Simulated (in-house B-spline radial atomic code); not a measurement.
Og⁷⁺. Computed with a B-spline radial atomic code. Model: all-electron spherical atom, spin shells full or empty, radial basis limit, no spin-orbit coupling, Breit or QED, empty-state partial waves extrapolated as (l+1/2)^-4, RPA, G0W0 and static COHSEX of the highest shell as one setting changes (uncorrelated shells keep exact exchange).

Configuration taken from the isoelectronic series.

In a row where one electron alone is correlated, RPA and GW hold only self-correlation.

Without the two-electron picture change, core correlation of heavy ions comes too large.

Given: element Og; charge 7; filled core Rn; hamiltonian one-electron scalar X2C; mean-field start PBE; highest l of empty states 9; nuclear rms radius 6.1352 fm; highest mean-field shell 7s up.

Shell: 5f 7 7, 6d 5 5, 7s 1 0 (electrons up and down).

```
lowest nl shells left uncorrelated  RPA correlation energy (hartree)  G0W0 level (eV)  G0W0 minus most complete (meV)  COHSEX level (eV)  linearised minus solved G0W0 (meV)
                                 0                           -11.273          -108.14                               0             -110.5                                 -10
                                 1                           -10.724          -108.14                             0.3             -110.5                                 -10
                                 2                           -10.446          -108.14                            -0.6             -110.5                                 -10
                                 3                           -9.7091          -108.14                             1.2             -110.5                                 -10
                                 4                           -9.4919          -108.14                            -2.4            -110.51                                 -10
                                 5                           -8.8111          -108.14                            -0.7            -110.51                                 -10
                                 6                           -7.6473          -108.13                             8.6            -110.49                                 -10
                                 7                           -7.4521          -108.14                            -2.6            -110.52                                 -10
                                 8                             -6.85          -108.14                            -1.4            -110.53                                 -10
                                 9                           -5.7651          -108.12                            19.4             -110.5                                 -10
                                10                                 ?                ?                               ?                  ?                                   ?
                                11                                 ?                ?                               ?                  ?                                   ?
                                12                            -3.492          -108.08                            60.4            -110.49                                -9.8
                                13                           -2.5786          -108.04                            94.6             -110.4                                -9.7
                                14                           -2.3854          -108.11                            24.7            -110.53                                 -10
                                15                          -0.93255          -107.71                           423.5            -109.87                                -8.5
                                16                          -0.57952          -107.75                           387.7            -109.95                                -9.2
                                17                        -0.0099051          -106.62                          1513.7            -107.22                                 1.9
```

Task: What follows for lowest nl shells left uncorrelated = 10?

Result: RPA correlation energy -4.1526 hartree; G0W0 level -108.05 eV; G0W0 minus most complete 91.5 meV; COHSEX level -110.39 eV; linearised minus solved G0W0 -9.7 meV.

Task: What follows for lowest nl shells left uncorrelated = 11?

Result: RPA correlation energy -4 hartree; G0W0 level -108.07 eV; G0W0 minus most complete 70.2 meV; COHSEX level -110.44 eV; linearised minus solved G0W0 -9.8 meV.

Time and hardware: 18 timed runs behind this took 1.7 to 23 s of wall time each (median 11 s), on one thread of Arm Neoverse N1. The hosts were shared with other jobs.
